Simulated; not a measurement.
Consider the formal exchange of groups at the Se–C bond: `FC1([SeH])C[SiH2]1` + `[SiH3]P` → `P[SiH2][SeH]` + `FC1C[SiH2]1`.

Gas-phase electronic energies from the program, PBE0-D4/def2-TZVP geometries. CCSD(T)/CBS adds triple-zeta CCSD(T) − MP2 to the extrapolated MP2 energy (def2 sets, frozen cores). This one scheme is used for every species. DFT in def2-TZVPP. B3LYP here is the variant with VWN-RPA as its local correlation; programs differ in this. HSE06 is defined as in plane-wave codes. For Se outer-core shells are correlated without core-valence functions, which leaves a few kJ/mol of doubt a bond. Scalar relativity is left out up to krypton. Each species was taken in one conformer, which may not be the lowest.

`FC1([SeH])C[SiH2]1`:

Cartesian coordinates in Å:
```
F 0.405 -1.194 -1.494
C 0.425 -0.391 -0.382
Se 2.110 -0.404 0.545
C -0.124 1.015 -0.619
Si -1.134 -0.008 0.562
H 1.883 -1.670 1.255
H 0.479 1.865 -0.321
H -0.565 1.126 -1.607
H -2.414 -0.531 0.041
H -1.064 0.193 2.022
```

`[SiH3]P`:

```xyz
7

Si   -0.690    0.436    0.063
P     0.727   -1.313   -0.076
H    -1.441    0.319    1.340
H    -1.648    0.343   -1.069
H    -0.018    1.761    0.018
H     1.622   -0.785    0.893
H     1.448   -0.761   -1.169
```

`P[SiH2][SeH]`:

Cartesian coordinates in Å:
```
P -0.973 -1.509 -0.758
Si -0.431 0.494 0.106
Se 1.805 0.560 0.558
H 0.112 -1.504 -1.676
H -0.252 -2.229 0.232
H -1.225 0.703 1.344
H -0.800 1.546 -0.876
H 1.763 1.939 1.068
```

`FC1C[SiH2]1`:

Z-matrix (Å, degrees):
```
C
C 1 1.522
Si 1 1.863 2 65.8
F 1 1.372 2 116.1 3 116.1
H 1 1.088 2 115.4 3 -112.1
H 2 1.085 1 117.8 3 118.2
H 2 1.087 1 113.5 3 -106.4
H 3 1.478 1 119.3 2 -107.2
H 3 1.476 1 119.0 2 100.8
```

```csv
level,ΔE (kJ/mol),difference from CCSD(T)/CBS
LDA (SPW92),-88.4,5.6
PBE-D4,-91.5,2.5
revPBE-D4,-88.9,5.1
BLYP-D4,-86.7,7.3
r2SCAN-D4,-94.8,-0.8
B97M-V,-92.4,1.6
PBE0-D4,-97.4,-3.4
B3LYP-D4,-92.5,1.5
r2SCANh-D4,-96.7,-2.7
r2SCAN0-D4,-99.4,-5.4
HSE06-D4,-97.5,-3.5
BHLYP-D4,-98.3,-4.3
CAM-B3LYP-D4,-92.9,1.1
ωB97X-V,-92.5,1.5
ωB97M-V,-93.7,0.3
B2PLYP,-93.1,0.9
PBE-QIDH,-97.4,-3.4
PBE,-93.1,0.9
revPBE,-94.7,-0.7
r2SCAN,-95.2,-1.2
PBE0,-98.7,-4.7
B3LYP,-95.2,-1.2
r2SCANh,-97.1,-3.1
r2SCAN0,-99.9,-5.9
HSE06,-98.6,-4.6
BHLYP,-99.7,-5.7
CAM-B3LYP,-94.1,-0.1
LC-ωPBE,-98.0,-4.0
CCSD/def2-SVP,-91.2,2.8
CCSD(T)/def2-SVP,-87.9,6.1
HF/def2-TZVPP,-104.3,-10.3
MP2/def2-TZVPP,-89.8,4.2
SCS-MP2/def2-TZVPP,-88.9,5.1
CCSD/def2-TZVPP,-92.4,1.6
CCSD(T)/def2-TZVPP,-89.5,4.5
HF/def2-QZVPP,-104.2,-10.2
MP2/def2-QZVPP,-92.4,1.6
SCS-MP2/def2-QZVPP,-91.4,2.6
MP2/CBS(def2),-94.4,-0.4
CCSD/CBS(def2),-96.9,-2.9
CCSD(T)/CBS,-94.0,0
```

Q: What do rigid-rotor, harmonic-oscillator terms from PBE0-D4/def2-TZVP frequencies (298.15 K, 1 bar) make of the CCSD(T)/CBS value? (Estimate.)

A: The calculation gave: ΔZPE = +7.9 kJ/mol, ΔH = -86.0 kJ/mol, ΔS = 11 J/(mol·K), ΔG = -89.3 kJ/mol.

Largest T1 diagnostic among the species: 0.013.

At CCSD(T), def2-SVP lies +6.1 kJ/mol from the extrapolated value and def2-TZVPP +4.5 kJ/mol. From BLYP to BHLYP (50 % exact exchange), in def2-TZVPP and without D4, ΔE moves by −9.1 kJ/mol. Leaving LDA and LC-ωPBE aside and taking each functional with its dispersion term where it has one, the values spread over 12.7 kJ/mol, from r2SCAN0-D4 to BLYP-D4. LDA lies +4.8 kJ/mol from PBE without D4.

CCSD(T)/CBS has its own doubt, a few kJ/mol and more with outer-core shells, so smaller differences from it don't rank the levels.

Wall-clock times of runs on species here (7 to 10 atoms): BLYP-D4/def2-TZVPP single point (4 runs), 1.9 to 2.8 s each on 2 to 4 threads; CCSD(T)/def2-SVP single point (4 runs), 1.1 to 10 s each on 2 to 4 threads; B3LYP-D4/def2-TZVPP single point (4 runs), 4.2 to 6.5 s each on 2 to 4 threads; r2SCANh-D4/def2-TZVPP single point (4 runs), 5.5 to 8 s each on 2 to 4 threads; CCSD(T)/def2-QZVPP single point, 16 s on one NVIDIA H100 GPU, with 2 threads; PBE0-D4/def2-TZVP vibrational analysis (4 runs), 87 s to 3.4 min each on 2 to 4 threads. The processor was Arm Neoverse V1 (where recorded). Some hosts and some GPUs were shared with other jobs. The program was a development build.
